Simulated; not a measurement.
A set of 12 reactions (isomerisation), with CCSD(T)/CBS values in kJ/mol:

| reaction | ΔE |
| --- | --- |
| `CB(O)[SiH2][AlH2]` → `[BH2][AlH][O][SiH2]C` | -83.1 |
| `C=C(C)[SiH2][AlH2]` → `C[C@H]1[AlH][Si@@H]1C` | 12.8 |
| `CCC(F)Cl` → `CC(Cl)CF` | 3.8 |
| `CB(O)[SiH2][AlH2]` → `CO[SiH2][BH][AlH2]` | 193.4 |
| `CC(F)(F)[SiH3]` → `FC(F)C[SiH3]` | -24.1 |
| `CC(C)(F)Cl` → `FCCCCl` | 31.9 |
| `F[CH2][Ga]1[SiH2][SiH2]1` → `F[Si@H]1[GaH][C@@H]1[SiH3]` | -214.3 |
| `C=C(C)[SiH2][AlH2]` → `C/[C]([AlH2])=C\[SiH3]` | 2.1 |
| `COCN[SiH3]` → `CO[SiH](C)N` | -240.7 |
| `C=N[SiH](C)F` → `C[C@@H]1N[Si@@H]1F` | 105.6 |
| `BOC([SiH3])Br` → `BOC[SiH2]Br` | -151.2 |
| `COCN[SiH3]` → `CN([SiH3])CO` | -12.3 |

Computed with an electronic-structure code on PBE0-D4/def2-TZVP structures; ΔE is electronic, products minus reactants. CCSD(T)/CBS is the MP2 limit (def2-TZVPP, def2-QZVPP) plus CCSD(T) − MP2 in def2-TZVPP, frozen cores. Functionals use def2-TZVPP. B3LYP here is the variant with VWN-RPA as its local correlation; programs differ in this. For Br, Ga outer-core shells are correlated without core-valence functions, which leaves a few kJ/mol of doubt a bond. Scalar relativity is left out up to krypton. Each species was taken in one conformer, which may not be the lowest.

Q: Give the mean, mean absolute and largest difference (level minus CCSD(T)/CBS, kJ/mol) for: B3LYP-D4, ωB97X-V, ωB97M-V, PBE, r2SCAN, MP2/def2-TZVPP, SCS-MP2/def2-TZVPP, CCSD/def2-TZVPP, CCSD(T)/def2-TZVPP, HF/def2-QZVPP, MP2/def2-QZVPP, HF/CBS(def2), MP2/CBS(def2), CCSD/CBS(def2). (An estimate is asked.)

A: the program gave:
| level | mean | mean absolute | largest |
| --- | --- | --- | --- |
| B3LYP-D4 | 4.4 | 5.4 | 11.4 |
| ωB97X-V | 1.9 | 3.9 | 12.1 |
| ωB97M-V | -0.5 | 2.7 | -7.3 |
| PBE | 10.4 | 15.5 | 47.3 |
| r2SCAN | 3.7 | 7.2 | 17.3 |
| MP2/def2-TZVPP | -4.1 | 5.5 | -17.3 |
| SCS-MP2/def2-TZVPP | -2.9 | 5.5 | -15.7 |
| CCSD/def2-TZVPP | 0.3 | 3.1 | 6.1 |
| CCSD(T)/def2-TZVPP | 2.0 | 2.6 | 7.3 |
| HF/def2-QZVPP | -3.4 | 18.3 | -44.7 |
| MP2/def2-QZVPP | -5.6 | 6.8 | -21.4 |
| HF/CBS(def2) | -3.6 | 18.4 | -45.2 |
| MP2/CBS(def2) | -6.1 | 7.4 | -21.7 |
| CCSD/CBS(def2) | -1.7 | 2.8 | -8.3 |

The largest T1 diagnostic in the set is 0.014, for `F[CH2][Ga]1[SiH2][SiH2]1` (customary mark 0.02).

CCSD(T)/CBS is a level of theory with its own doubt, and the functionals carry their triple-zeta basis error, so these figures describe this set and don't rank the functionals.

Wall times of runs on species here (11 to 14 atoms): PBE0-D4/def2-TZVPP single point (21 runs), 1.3 to 4.9 s each; wB97X-V/def2-TZVPP single point (21 runs), 3.1 to 13 s each; B97M-V/def2-TZVPP single point (15 runs), 3.4 to 15 s each; MP2/def2-QZVPP single point (21 runs), 11 to 37 s each; PBE0-D4/def2-TZVP relaxation (21 runs), 15 s to 2.2 min each; CCSD(T)/def2-TZVPP single point (21 runs), 79 s to 14 min each. They ran on 4 threads of various AMD EPYC, Arm Neoverse and Intel Xeon processors (where recorded). Some hosts were shared, so the times are rough. The program was a development build.
